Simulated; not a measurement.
Consider the redistribution: `C[Si](F)(S)Cl` + `B[CH2][GaH2]` → `B[Si](C)(F)Cl` + `S[CH2][GaH2]`.

Isolated molecules relaxed with PBE0-D4/def2-TZVP; ΔE leaves out vibrations. CBS: MP2 limit from def2 TZ/QZ plus the TZ coupled-cluster correction, frozen cores. Functionals use def2-TZVPP. B3LYP here is the variant with VWN-RPA as its local correlation; programs differ in this. For Ga outer-core shells are correlated without core-valence functions, which leaves a few kJ/mol of doubt a bond. Scalar relativity is left out up to krypton. One conformer a species, not always the lowest. Close contacts that the SMILES don't draw, and that count in the energies: Ga···S 2.62 Å in `S[CH2][GaH2]`.

`C[Si](F)(S)Cl`:

Z-matrix (Å, degrees):
```
C
Si 1 1.843
H 1 1.091 2 110.5
H 1 1.092 2 110.0 3 120.2
H 1 1.093 2 110.4 3 -120.2
F 2 1.593 1 107.8 3 -177.4
S 2 2.117 1 114.8 3 59.6
Cl 2 2.040 1 111.2 3 -59.8
H 7 1.346 2 93.1 1 55.6
```

`B[CH2][GaH2]`:

Cartesian coordinates in Å:
```
B -0.249 1.235 0.574
C 0.464 -0.094 0.682
Ga -0.139 -1.017 -1.000
H 0.222 2.131 -0.071
H -1.339 1.390 1.052
H 1.547 -0.074 0.522
H 0.164 -0.771 1.482
H 0.509 -0.615 -2.368
H -1.178 -2.184 -0.873
```

`B[Si](C)(F)Cl`:

Cartesian coordinates in Å:
```
B -1.041 -0.933 1.259
Si -0.440 0.358 -0.142
C 1.342 0.436 -0.631
F -0.930 1.855 0.137
Cl -1.556 -0.368 -1.727
H -0.504 -1.995 1.367
H -2.000 -0.710 1.934
H 1.710 -0.560 -0.889
H 1.471 1.090 -1.497
H 1.948 0.828 0.189
```

`S[CH2][GaH2]`:

Cartesian coordinates in Å:
```
S -0.659 -0.915 1.146
C -0.838 -0.025 -0.455
Ga 0.914 0.795 -0.064
H 0.177 -1.874 0.714
H -1.703 0.625 -0.334
H -1.005 -0.726 -1.267
H 2.187 -0.028 -0.456
H 0.927 2.149 0.716
```

```json
{"level": "r2SCAN-D4", "ΔE (kcal/mol)": "40.8", "difference from CCSD(T)/CBS": "0.3"}
{"level": "PBE0-D4", "ΔE (kcal/mol)": "40.5", "difference from CCSD(T)/CBS": "0.0"}
{"level": "B3LYP-D4", "ΔE (kcal/mol)": "40.8", "difference from CCSD(T)/CBS": "0.3"}
{"level": "ωB97X-V", "ΔE (kcal/mol)": "40.3", "difference from CCSD(T)/CBS": "-0.2"}
{"level": "ωB97M-V", "ΔE (kcal/mol)": "42.0", "difference from CCSD(T)/CBS": "1.5"}
{"level": "B2PLYP", "ΔE (kcal/mol)": "41.2", "difference from CCSD(T)/CBS": "0.7"}
{"level": "PBE", "ΔE (kcal/mol)": "38.8", "difference from CCSD(T)/CBS": "-1.7"}
{"level": "r2SCAN", "ΔE (kcal/mol)": "40.8", "difference from CCSD(T)/CBS": "0.3"}
{"level": "PBE0", "ΔE (kcal/mol)": "40.3", "difference from CCSD(T)/CBS": "-0.2"}
{"level": "B3LYP", "ΔE (kcal/mol)": "40.5", "difference from CCSD(T)/CBS": "0.0"}
{"level": "HF/def2-TZVPP", "ΔE (kcal/mol)": "42.1", "difference from CCSD(T)/CBS": "1.6"}
{"level": "CCSD/def2-TZVPP", "ΔE (kcal/mol)": "40.7", "difference from CCSD(T)/CBS": "0.2"}
{"level": "CCSD(T)/def2-TZVPP", "ΔE (kcal/mol)": "40.4", "difference from CCSD(T)/CBS": "-0.1"}
{"level": "MP2/def2-QZVPP", "ΔE (kcal/mol)": "42.9", "difference from CCSD(T)/CBS": "2.4"}
{"level": "SCS-MP2/def2-QZVPP", "ΔE (kcal/mol)": "41.6", "difference from CCSD(T)/CBS": "1.1"}
{"level": "MP2/CBS(def2)", "ΔE (kcal/mol)": "42.8", "difference from CCSD(T)/CBS": "2.3"}
{"level": "CCSD(T)/CBS", "ΔE (kcal/mol)": "40.5", "difference from CCSD(T)/CBS": "0"}
```

Largest T1 diagnostic among the species: 0.013.

From PBE to PBE0 (25 % exact exchange), in def2-TZVPP and without D4, ΔE moves by +1.5 kcal/mol.

CCSD(T)/CBS has its own doubt, a few kJ/mol and more with outer-core shells, so smaller differences from it don't rank the levels.

Wall times of runs on species here (8 to 10 atoms): PBE0-D4/def2-TZVPP single point (4 runs), 2.4 to 7 s each; r2SCAN-D4/def2-TZVPP single point (4 runs), 4.2 to 8.1 s each; B97M-V/def2-TZVPP single point (3 runs), 9.5 to 13 s each; wB97M-V/def2-TZVPP single point (4 runs), 9.5 to 20 s each; PBE0-D4/def2-TZVP relaxation (4 runs), 14 to 57 s each; CCSD(T)/def2-TZVPP single point (4 runs), 53 s to 2.4 min each. They ran on 2 to 4 threads of Arm Neoverse V1 or Arm Neoverse V2 (where recorded). Some hosts were shared, and the program was a development build.
